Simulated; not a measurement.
Reactions of CH4S2Si, SMILES `C[SiH]1SS1`.

Computed with an electronic-structure code on PBE0-D4/def2-TZVP structures; ΔE is electronic, products minus reactants. CBS: MP2 limit from def2 TZ/QZ plus the TZ coupled-cluster correction, frozen cores. This one scheme is used for every species, atoms too. Functionals use def2-TZVPP. Open shells (•) are unrestricted, without spin–orbit coupling. Spin–orbit coupling would lower the free atoms: a little for C, S, Si. Each species was taken in one conformer, which may not be the lowest.

| reaction | CCSD/CBS(def2) (kcal/mol) | B2PLYP (kcal/mol) | ωB97X-V (kcal/mol) |
| --- | --- | --- | --- |
| `C[SiH]1SS1` → C• + 4 H• + 2 S• + Si• | 639.0 | 639.0 | 655.9 |
| `C[SiH]1SS1` + `FC[SiH3]` → `C[SiH2]CF` + `[SiH2]1SS1` | 2.2 | 2.5 | 2.5 |
| `C[SiH]1SS1` + `BO` → `OB[SiH]1SS1` + CH₄ | 3.5 | 2.9 | 3.1 |
| `C[SiH]1SS1` → `[CH2]` (triplet) + `[SiH2]1SS1` | 114.3 | 114.8 | 119.5 |
| `C[SiH]1SS1` + NH₃ → `N[SiH]1SS1` + CH₄ | -15.5 | -16.2 | -15.4 |
| `C[SiH]1SS1` + `BBC[SiH3]` → `BB(C)C[SiH3]` + `[SiH2]1SS1` | 2.5 | 3.0 | 2.8 |
| `C[SiH]1SS1` + H₂ → `[SiH2]1SS1` + CH₄ | -4.1 | -4.6 | -3.5 |

Give the CCSD(T)/CBS values in the same order. (Estimate.)

The program gave: 651.6, 2.4, 3.0, 117.1, -15.2, 2.5, -3.1 kcal/mol.

Largest T1 diagnostic: 0.015, for `OB[SiH]1SS1`.

Wall times of runs on species here (2 to 15 atoms): PBE0-D4/def2-TZVPP single point (13 runs), 0.05 to 4.4 s each on 2 to 4 threads; PBE0-D4/def2-TZVP vibrational analysis (12 runs), 0.15 s to 3.5 min each on 2 threads. They ran on various AMD EPYC and Arm Neoverse processors (where recorded). Some hosts were shared, so the times are rough. The program was a development build.
